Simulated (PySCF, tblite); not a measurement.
Isomers of C6H9FN2Si. Computed with GFN2-xTB (tblite): harmonic, unscaled wavenumbers at the GFN2-xTB geometry, gas phase. The method is semi-empirical: single wavenumbers can be off by several per cent or more. Modes of hydrogen on silicon can be 10 to 20 % off. One conformer each.

Electronic energies: PBE0/pcSseg-1 single points on the GFN2-xTB geometries (PySCF, gas phase).

```csv
SMILES,"electronic energy, lowest = 0 (kcal/mol)"
N#C[C@@H]1CCN[SiH2]/C1=C/F,65.7
C=CCn1nc(F)cc1[SiH3],86.1
CN[Si@H](F)c1ccccn1,0.0
C=C(n1cccc1)[Si@@H](N)F,14.6
Fc1cc([SiH3])n(C2CC2)n1,87.6
```

Question: How do GFN2-xTB zero-point energies change the relative energies?

Answer: 
| SMILES | ZPE (kcal/mol) | of it from modes above 1550 cm⁻¹ | electronic (kcal/mol) | with ZPE, lowest = 0 (kcal/mol) | lowest mode (cm⁻¹) | rings |
| --- | --- | --- | --- | --- | --- | --- |
| CN[Si@H](F)c1ccccn1 | 88.2 | 43.0 | 0.0 | 0.0 | 28 | 1 |
| C=C(n1cccc1)[Si@@H](N)F | 87.7 | 44.9 | 14.6 | 14.1 | 38 | 1 |
| N#C[C@@H]1CCN[SiH2]/C1=C/F | 87.1 | 42.6 | 65.7 | 64.6 | 42 | 1 |
| C=CCn1nc(F)cc1[SiH3] | 84.7 | 38.5 | 86.1 | 82.7 | 30 | 1 |
| Fc1cc([SiH3])n(C2CC2)n1 | 85.7 | 36.5 | 87.6 | 85.1 | 30 | 2 |

The zero-point energies span 3.5 kcal/mol, from `C=CCn1nc(F)cc1[SiH3]` to `CN[Si@H](F)c1ccccn1`. The order is unchanged.

Question: And how do the electronic energies of GFN2-xTB itself compare?

Answer: `CN[Si@H](F)c1ccccn1` 0.0; `C=C(n1cccc1)[Si@@H](N)F` 5.8; `N#C[C@@H]1CCN[SiH2]/C1=C/F` 59.4; `C=CCn1nc(F)cc1[SiH3]` 58.1; `Fc1cc([SiH3])n(C2CC2)n1` 51.4 kcal/mol, lowest = 0. Against the energies above, taken from the same isomer `CN[Si@H](F)c1ccccn1`, the largest difference is 36.2 kcal/mol.

Question: What do entropy and thermal enthalpy add at 298.15 K and 1 bar (rigid rotor, harmonic oscillator, one conformer each)?

Answer: 
```tsv
SMILES	point group	symmetry number	S (cal/(mol K))	H − H(0) (kcal/mol)	ZPE + H − H(0) − TS (kcal/mol)
CN[Si@H](F)c1ccccn1	C1	1	105.8	7.57	64.2
C=C(n1cccc1)[Si@@H](N)F	C1	1	104.1	7.58	64.2
N#C[C@@H]1CCN[SiH2]/C1=C/F	C1	1	101.6	7.33	64.2
C=CCn1nc(F)cc1[SiH3]	C1	1	104.8	7.52	61.0
```

Not tabulated: `Fc1cc([SiH3])n(C2CC2)n1` (point group not settled).

Wall-clock times with 19 atoms in the input: PBE0/pcSseg-1 NMR shielding in PySCF (5 runs), 47 to 86 s each. They ran on one thread of various Arm Neoverse processors. The hosts were shared with other jobs.
